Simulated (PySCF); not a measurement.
**Assigning NMR signals**

Mapped SMILES: `[O:1]=[N+:2]([O-:3])[c:4]1[cH:5][cH:6][cH:7][cH:8][c:9]1[F:10]`; H(Xn) means a hydrogen on atom n.

PySCF 2.14 calculation with coordinates at the PBE0-D3(BJ)/def2-TZVP level and B97-2/pcSseg-2 with gauge-including orbitals; relativity neglected, gas phase, one computed conformer, averaged over atoms made equivalent by symmetry, fast rotation or ring inversion.

Referencing at the same level of theory: TMS for 13C (185.38 ppm), 1H (31.64 ppm).

Problem. Assign these signals to the numbered atoms. 13C{1H} NMR (computed): δ 167.7, 144.5, 142.7, 135.6, 129.1, 124.6.

Solution. 
```tsv
δ (ppm)	atoms	environment	reason
167.7	C9	aromatic carbon bearing fluorine	the electronegative substituent deshields the carbon that carries it
144.5	C4	aromatic carbon bearing nitrogen	σ withdrawal by the attached heteroatom moves it downfield of the ring CH carbons
142.7	C7	aromatic CH	–
135.6	C5	aromatic CH	the aromatic region
129.1	C6	aromatic CH	–
124.6	C8	aromatic CH	–
```

C4 and C7 lie closer than the usual error of such a calculation, so a measured spectrum could show them in the other order.

Problem. Assign these signals to the numbered atoms. 1H NMR (400 MHz, computed): δ 8.65 (m, 1H), 7.83 (m, 1H), 7.43 (m, 1H), 7.41 (m, 1H).

Solution. 
| δ (ppm) | atoms | environment | reason |
| --- | --- | --- | --- |
| 8.65 | H(C5) | hydrogen on an aromatic CH | the ring current deshields protons in the ring plane |
| 7.83 | H(C7) | hydrogen on an aromatic CH | – |
| 7.43 | H(C6) | hydrogen on an aromatic CH | – |
| 7.41 | H(C8) | hydrogen on an aromatic CH | – |

H(C6) and H(C8) lie closer than the usual error of such a calculation, so a measured spectrum could show them in the other order.

Splittings by 19F in the carbon and heteronuclear signals aren't shown, as no couplings were computed. Shifts are as computed. Against solution values, carbons near 30 ppm lie about +3 ppm off and those near 130 ppm about +7 ppm. Of 1309 compounds with measured shifts, 239 miss one by over three times the rms of a fit or turn the order of signals round; such compounds aren't used in these exercises. Multiplicities follow the n + 1 count of equivalent neighbours, as no J values were calculated; m marks all less simple cases, F and P coupling included.

The B97-2/pcSseg-2 NMR shielding run behind this (14 atoms in its input) took 2.1 min (wall time) on 2 threads of AMD EPYC, with a peak memory of 2.7 GiB. The host was shared, so the time is rough.
